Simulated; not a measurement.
Consider the redistribution: `[NH2][Zn][B](F)Cl` + `B[O][AlH][OH]` → `[BH2][Zn][NH2]` + `[OH][AlH][O]B(F)Cl`.

Program: an electronic-structure code. Geometries: PBE0-D4/def2-TZVP. ΔE: electronic, gas phase. CCSD(T)/CBS is the MP2 limit (def2-TZVPP, def2-QZVPP) plus CCSD(T) − MP2 in def2-TZVPP, frozen cores. DFT in def2-TZVPP. Scalar relativity is left out up to krypton. One conformer a species, not always the lowest.

`[NH2][Zn][B](F)Cl`:

```xyz
7

N    -0.953    1.704    0.386
Zn   -0.031    0.175    0.085
B     1.032   -1.522   -0.347
F     2.130   -1.885    0.289
Cl    0.506   -2.622   -1.628
H    -1.875    1.869    0.015
H    -0.809    2.280    1.200
```

`B[O][AlH][OH]`:

Cartesian coordinates in Å:
```
B -1.652 0.319 -0.684
O -0.369 0.196 -0.343
Al 1.259 0.058 0.062
O 1.728 -0.803 1.433
H -2.156 -0.502 -1.407
H -2.293 1.247 -0.262
H 2.348 0.730 -0.835
H 1.135 -1.245 2.037
```

`[BH2][Zn][NH2]`:

Cartesian coordinates in Å:
```
B 1.334 0.436 1.311
Zn -0.075 -0.029 -0.082
N -1.317 -0.454 -1.333
H 2.020 1.416 1.231
H 1.536 -0.250 2.274
H -1.553 0.118 -2.127
H -1.945 -1.238 -1.274
```

`[OH][AlH][O]B(F)Cl`:

Z-matrix (Å, degrees):
```
Al
O 1 1.699
O 1 1.680 2 119.9
H 1 1.561 2 119.6 3 177.5
B 2 1.322 1 156.6 3 94.7
H 3 0.955 1 126.3 2 -2.2
F 5 1.323 2 121.5 1 175.7
Cl 5 1.772 2 121.9 1 -4.6
```

CCSD(T)/CBS gives +7.3 kJ/mol.

Q: Another level gave +4.5 kJ/mol. Which?
A. HF/def2-TZVPP
B. r2SCANh-D4/def2-TZVPP
C. PBE/def2-TZVPP
D. B2PLYP/def2-TZVPP

A: B. r2SCANh-D4 4.5, PBE 14.4, B2PLYP 9.9, HF/def2-TZVPP -4.6 kJ/mol.

Largest T1 diagnostic among the species: 0.016.

From PBE to PBE0 (25 % exact exchange), in def2-TZVPP and without D4, ΔE moves by −5.9 kJ/mol. Leaving LDA and LC-ωPBE aside and taking each functional with its dispersion term where it has one, the values, not all of them listed here, spread over 11.7 kJ/mol, from B97M-V to PBE-D4.

CCSD(T)/CBS has its own doubt, a few kJ/mol, so smaller differences from it don't rank the levels.

Wall times of runs on species here (7 to 8 atoms): PBE-D4/def2-TZVPP single point (4 runs), 1.8 to 2.9 s each; PBE0-D4/def2-TZVPP single point (4 runs), 2.2 to 3.5 s each; r2SCANh-D4/def2-TZVPP single point (4 runs), 3.9 to 6 s each; MP2/def2-QZVPP single point (2 runs), 12 to 19 s each; PBE0-D4/def2-TZVP relaxation (4 runs), 24 to 49 s each; PBE0-D4/def2-TZVP vibrational analysis (4 runs), 79 s to 2.4 min each. They ran on 2 to 4 threads of various Arm Neoverse and Intel Xeon processors. The hosts were shared with other jobs. The program was a development build.
